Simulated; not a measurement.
One change: `C1C[SiH2][SiH2]1` becomes `FC1C[SiH2][SiH2]1`.

PBE0-D4/def2-TZVP geometries, multiplicity 1.

```json
{"property": "LUMO energy (B3LYP/def2-TZVPP) / eV", "`C1C[SiH2][SiH2]1`": "-0.13"}
{"property": "HOMO energy (ωB97M-V/def2-TZVPP) / eV", "`C1C[SiH2][SiH2]1`": "-9.47"}
{"property": "HOMO energy (PBE/def2-TZVPP) / eV", "`C1C[SiH2][SiH2]1`": "-6.37"}
{"property": "HOMO–LUMO gap (ωB97M-V/def2-TZVPP) / eV", "`C1C[SiH2][SiH2]1`": "11.11"}
{"property": "LUMO energy (ωB97M-V/def2-TZVPP) / eV", "`C1C[SiH2][SiH2]1`": "1.65"}
{"property": "LUMO energy (PBE0/def2-TZVPP) / eV", "`C1C[SiH2][SiH2]1`": "0.07"}
```

Question: Give the same properties after the change, and the shifts. (Best estimate.)

Answer: the program gave:
```json
{"property": "LUMO energy (B3LYP/def2-TZVPP) / eV", "`FC1C[SiH2][SiH2]1`": "-0.35", "shift": "-0.22"}
{"property": "HOMO energy (ωB97M-V/def2-TZVPP) / eV", "`FC1C[SiH2][SiH2]1`": "-9.72", "shift": "-0.25"}
{"property": "HOMO energy (PBE/def2-TZVPP) / eV", "`FC1C[SiH2][SiH2]1`": "-6.49", "shift": "-0.12"}
{"property": "HOMO–LUMO gap (ωB97M-V/def2-TZVPP) / eV", "`FC1C[SiH2][SiH2]1`": "11.18", "shift": "0.07"}
{"property": "LUMO energy (ωB97M-V/def2-TZVPP) / eV", "`FC1C[SiH2][SiH2]1`": "1.46", "shift": "-0.19"}
{"property": "LUMO energy (PBE0/def2-TZVPP) / eV", "`FC1C[SiH2][SiH2]1`": "-0.15", "shift": "-0.22"}
```

Positive LUMOs are unbound, so they and the gaps depend on the basis.

B3LYP here is the variant with VWN-RPA as its local correlation; programs differ in this.

Wall times of runs on species here (12 atoms): PBE0-D4/def2-TZVPP single point (2 runs), 3 to 3.3 s each; B97M-V/def2-TZVPP single point (2 runs), 8 to 11 s each; wB97M-V/def2-TZVPP single point (2 runs), 11 s each; PBE0-D4/def2-TZVP relaxation (2 runs), 18 to 27 s each; PBE0-D4/def2-TZVP vibrational analysis (2 runs), 2.7 to 2.9 min each. They ran on 4 threads of AMD EPYC 7R13 (where recorded). Some hosts were shared, and the program was a development build.
